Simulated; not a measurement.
H, 1 electrons, occupied as 1s1. Method: non-relativistic Kohn-Sham, PBE, spin-polarised, spherical densities, point nucleus; open shells are filled with parallel spins first; computed with a radial shooting solver on a logarithmic mesh with Libxc functionals.

Normalised radial functions P(r) = r R(r), r in bohr:

```
   r/bohr * 1s up (the largest magnitude, 0.727, reaches the edge; | marks zero)
  0.07925 |          *
  0.09995 |             *
    0.125 |                *
   0.1577 |                    *
   0.1989 |                        *
   0.2488 |                             *
   0.3138 |                                  *
   0.3957 |                                       *
    0.495 |                                             *
   0.6243 |                                                 *
    0.781 |                                                     *
    0.985 |                                                      *
    1.242 |                                                    *
    1.554 |                                                *
     1.96 |                                        *
    2.472 |                               *
    3.092 |                     *
      3.9 |            *
    4.879 |      *
    6.153 |  *
```

1s up: eigenvalue -7.594 eV, 0 radial nodes, <r> = 1.54 bohr, 90 % of the charge inside 2.78 bohr.

Cost: the calculation behind this took 0.05 s (wall time) on one thread (processor not recorded).
